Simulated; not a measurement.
A nudged elastic band was laid between two geometries of CH5BClN + H2 (11 atoms, charge 0, multiplicity 1).

All numbers below come from RKS PBE-D4/6-31G*.

```json
{
  "movable images": "9",
  "climbing image": "yes",
  "spring": "5.0 eV/Å²",
  "optimiser": "quadratic models (default)",
  "start path": "through a guess of the saddle point",
  "force threshold": "0.05 eV/Å",
  "iteration limit": "60",
  "end points": "relaxed"
}
```

Initial state:

```xyz
11
Properties=species:S:1:pos:R:3
B -0.068 -0.426 -0.170
Cl -0.108 -0.940 1.562
C 1.317 -0.110 -0.849
H 1.985 -0.988 -0.800
H 1.224 0.192 -1.906
H 1.837 0.701 -0.307
N -1.302 -0.331 -0.824
H -2.193 -0.531 -0.374
H -1.379 -0.043 -1.798
H -0.028 2.921 1.343
H -0.079 2.204 1.558
```

Final state:

```xyz
11
Properties=species:S:1:pos:R:3
B -0.088 0.529 -0.534
Cl -0.067 0.702 3.039
C 1.341 0.012 -0.942
H 1.333 -0.906 -1.556
H 1.890 0.792 -1.502
H 1.950 -0.190 -0.041
N -1.278 -0.118 -0.885
H -1.301 -0.971 -1.442
H -2.202 0.205 -0.606
H -0.217 1.548 0.130
H -0.154 1.047 1.775
```

What changes between the two ends?

Bonds broken: B1–Cl2, H10–H11. Bonds formed: B1–H10, Cl2–H11. CH5BClN + H2 becomes CH6BN + ClH.

Give the energies along the band, and the barrier.

The forces met the threshold. The highest image is number 6 of 0 to 10, 171.4 kJ/mol above the first end and 92.3 kJ/mol above the last; the last end lies 79.1 kJ/mol above the first. The profile has 2 maxima (images 3, 6) with wells between them (image 5): this band takes more than one step, which may be the mechanism or a detour left from its start path. A structure lower than the first end lies on the path between it and the top, so the climb from that side starts below the end, which may itself be a saddle point or a shallow side well. Neighbouring images differ by up to 1.4 eV, so the band resolves the path poorly. A vibrational analysis at the climbing image gives one clearly imaginary mode, 647i cm⁻¹: a first-order saddle point. The orbitals stay closed-shell, which can raise the energy where a bond breaks towards radicals; this wasn't checked here.

| image | path coordinate (Å) | energy (kJ/mol) | B1–Cl2 (Å) | H10–H11 (Å) | B1–H10 (Å) |
| --- | --- | --- | --- | --- | --- |
| 0 | 0.00 | 0.0 | 1.81 | 0.75 | 3.67 |
| 1 | 1.27 | -1.0 | 1.80 | 0.75 | 3.62 |
| 2 | 2.54 | 5.2 | 1.81 | 0.75 | 3.44 |
| 3 | 3.81 | 90.8 | 1.82 | 0.75 | 3.26 |
| 4 | 5.08 | 40.2 | 1.81 | 0.75 | 3.24 |
| 5 | 6.34 | 35.4 | 1.83 | 0.75 | 2.31 |
| 6 | 7.61 | 171.4 | 2.27 | 0.93 | 1.36 |
| 7 | 8.23 | 111.0 | 2.75 | 1.38 | 1.24 |
| 8 | 8.86 | 84.0 | 3.24 | 1.75 | 1.22 |
| 9 | 9.48 | 80.0 | 3.45 | 1.80 | 1.22 |
| 10 | 10.10 | 79.1 | 3.58 | 1.72 | 1.22 |

What is the geometry of the highest image?


```xyz
11
Properties=species:S:1:pos:R:3
B -0.073 0.401 -0.173
Cl -0.074 0.020 2.065
C 1.358 -0.010 -0.681
H 1.459 -1.109 -0.673
H 1.525 0.337 -1.717
H 2.163 0.392 -0.047
N -1.315 0.074 -0.785
H -1.372 -0.827 -1.258
H -2.197 0.310 -0.333
H -0.110 1.735 0.101
H -0.152 1.326 0.937
```

The band took 25 iterations and roughly 9 core-minutes.

The run took 8.6 min on 1 thread of Arm Neoverse V2 (shared host), peak memory 0.12 GiB.
